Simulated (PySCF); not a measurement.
**Unknown compound**

An unknown has the formula C7H10. Its calculated NMR data are:

$^{1}$H NMR (400 MHz, computed): δ 5.77 (m, 1H), 5.77 (m, 1H), 5.54 (t of sext of d, J = 4.2, 2.2, 1.4 Hz, 1H), 2.66 (m, 2H), 2.43 (m, 2H), 1.65 (qt, J = 2.3, 1.4 Hz, 3H).

$^{13}$C{$^{1}$H} NMR (computed): δ 141.6 (C), 135.1 (CH), 134.8 (CH), 129.2 (CH), 32.8 (CH2), 29.6 (CH2), 25.6 (CH3).

- σ from GIAO-CAM-B3LYP/pcSseg-1
- structure optimised with PBE0-D3(BJ)/def2-SVP
- spin–spin couplings from B3LYP/pcJ-1 (without the spin–dipole term)
- code: PySCF
- averaged over atoms made equivalent by symmetry, fast rotation or ring inversion, no relativistic terms, one computed conformer, gas phase

Shifts are taken against calculated references (same method and geometry level): $^{1}$H (31.33 ppm) and $^{13}$C (182.45 ppm) vs TMS.

Choose the structure that fits.
A. C=CC(C=C)=CC
B. C=C1CC/C1=C/C
C. C=C/C=C/C(=C)C
D. CC1=CCC=CC1

Answers

D. 

1. Rings plus π bonds: 3 (1 ring in the answer).
2. 7 carbon signals for 7 carbons: no two carbons are equivalent.
3. Carbon types of the structure: 1 × C, 3 × CH, 2 × CH2, 1 × CH3, which accounts for all hydrogens.
4. δC 141.6: fully substituted alkene carbon; as expected for a trigonal carbon in a double bond.
5. δC 135.1, 134.8, 129.2: alkene CH; the olefinic region.
6. δC 25.6: allylic methyl carbon; saturated and bonded to C and H only.
7. δH 5.77, 5.77, 5.54: hydrogen on an alkene CH; a vinylic proton, deshielded by the sp2 carbon and the C=C anisotropy.
8. δH 1.65: hydrogen on an allylic methyl carbon; allylic position.

The others: C=C/C=C/C(=C)C would give 8 signals for carbon-bound and other non-exchanging H, not 6; C=CC(C=C)=CC would give 8 signals for carbon-bound and other non-exchanging H, not 6; C=C1CC/C1=C/C has carbons computed at 160.4, 148.9, 132.3, 116.1, 28.4, 27.7, 16.3, with a different DEPT pattern.

Multiplet labels drop couplings under 1 Hz and merge nearly equal ones. Unscaled 3J(H,H) at this level run about 10 % above measured values. Shifts are as computed, not scaled to solution data. Of 1211 compounds with measured shifts, 218 miss one by over three times the rms of a fit or turn the order of signals round; such compounds aren't used in these exercises.

Wall-clock times with 17 atoms in the input: CAM-B3LYP/pcSseg-1 NMR shielding (4 runs), 21 to 25 s each; B3LYP/pcJ-1 indirect spin-spin coupling, 66 s. They ran on one thread (processor not recorded). This isn't a like-for-like benchmark.
